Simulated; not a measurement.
Pr (SMILES [Pr]), quartet (typed; the unrestricted solution is spin-contaminated) (core potentials on Pr).

The program was given this input:
Input:
```yaml
crystal:
  periodic: [false, false, false]
  atoms:
    - {symbol: Pr, position_ang: [0.00000000, 0.00000000, 0.00000000]}
basis:
  gaussian:
    orbitals: def2-SVP
hamiltonian:
  xc: hf
magnetization: {spin_polarized: true, initial_magnetization: 3}
```

Problem. Estimate the total energy that HF/def2-SVP run with an electronic-structure code returns for this input.

Solution. -515.3164 Eh

Problem. Predict the number of basis functions from HF/def2-SVP.

Solution. 78

Problem. Predict the <S^2> from HF/def2-SVP.

Solution. 4.026
